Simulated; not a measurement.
Consider the redistribution: `C[N](C)[SbH2]` + `[OH][Cd][O][SiH3]` → `[SiH3][O][SbH2]` + `C[N](C)[Cd][OH]`.

Computed with an electronic-structure code on PBE0-D4/def2-TZVP structures; ΔE is electronic, products minus reactants. CBS: MP2 limit from def2 TZ/QZ plus the TZ coupled-cluster correction, frozen cores. DFT in def2-TZVPP. def2 core potentials past Kr. For Cd, Sb outer-core shells are correlated without core-valence functions, which leaves a few kJ/mol of doubt a bond. One conformer a species, not always the lowest.

`C[N](C)[SbH2]`:

Z-matrix (Å, degrees):
```
C
N 1 1.446
H 1 1.097 2 109.3
H 1 1.105 2 114.4 3 -120.0
H 1 1.093 2 110.4 3 117.9
C 2 1.446 1 111.6 3 59.4
Sb 2 2.061 1 112.9 3 -172.1
H 6 1.105 2 114.4 1 60.5
H 6 1.094 2 110.4 1 -177.3
H 6 1.097 2 109.3 1 -59.5
H 7 1.714 2 92.8 1 162.1
H 7 1.714 2 92.8 1 70.0
```

`[OH][Cd][O][SiH3]`:

```xyz
8

O     2.146    1.404    2.323
Cd    0.858    0.386    1.266
O    -0.530   -0.661    0.378
Si   -1.201   -0.647   -1.100
H     3.005    1.462    1.897
H    -1.890    0.646   -1.392
H    -0.185   -0.847   -2.178
H    -2.203   -1.743   -1.194
```

`[SiH3][O][SbH2]`:

Cartesian coordinates in Å:
```
Si -0.405 -1.215 0.581
O -0.105 0.011 -0.455
Sb 1.000 1.629 -0.317
H -1.731 -1.041 1.234
H 0.635 -1.275 1.650
H -0.401 -2.498 -0.169
H 1.322 1.677 -1.999
H -0.315 2.712 -0.525
```

`C[N](C)[Cd][OH]`:

Z-matrix (Å, degrees):
```
C
N 1 1.441
H 1 1.093 2 111.3
H 1 1.101 2 109.9 3 118.4
H 1 1.104 2 114.0 3 -122.0
C 2 1.441 1 111.5 3 -177.5
Cd 2 1.998 1 119.3 3 36.9
H 6 1.093 2 111.3 1 177.5
H 6 1.104 2 114.0 1 -60.5
H 6 1.101 2 109.9 1 59.1
O 7 1.963 2 171.5 1 -108.5
H 11 0.959 7 112.6 2 -180.0
```

(1) Is it downhill or uphill in electronic energy at CCSD(T)/CBS, and by how much? (An estimate is asked.)

(2) What do these levels give: B97M-V, BHLYP, MP2/def2-TZVPP, HF/def2-QZVPP, HF/CBS(def2), MP2/CBS(def2)? (Best estimate.)

Largest T1 diagnostic among the species: 0.016.

Results:

(1) The program gave: Uphill: ΔE = +14.0 kJ/mol.

(2) The program gave: B97M-V 7.6, BHLYP 7.3, MP2/def2-TZVPP 12.5, HF/def2-QZVPP 13.4, HF/CBS(def2) 13.4, MP2/CBS(def2) 13.0 kJ/mol.

At CCSD(T), def2-SVP lies −4.2 kJ/mol from the extrapolated value and def2-TZVPP −0.5 kJ/mol. From BLYP to BHLYP (50 % exact exchange), in def2-TZVPP and without D4, ΔE moves by +8.0 kJ/mol.

Wall-clock times of runs on species here (8 to 12 atoms): PBE0-D4/def2-TZVPP single point (4 runs), 2.4 to 3.2 s each; CCSD(T)/def2-SVP single point (4 runs), 2.9 to 21 s each; B97M-V/def2-TZVPP single point (4 runs), 8.5 to 11 s each; PBE0-D4/def2-TZVP relaxation (4 runs), 19 to 83 s each; PBE0-D4/def2-TZVP vibrational analysis (4 runs), 90 s to 2.8 min each; CCSD(T)/def2-TZVPP single point (4 runs), 73 s to 10 min each. They ran on 2 to 4 threads of Arm Neoverse V1 or Arm Neoverse V2. The hosts were shared, and the program was a development build.
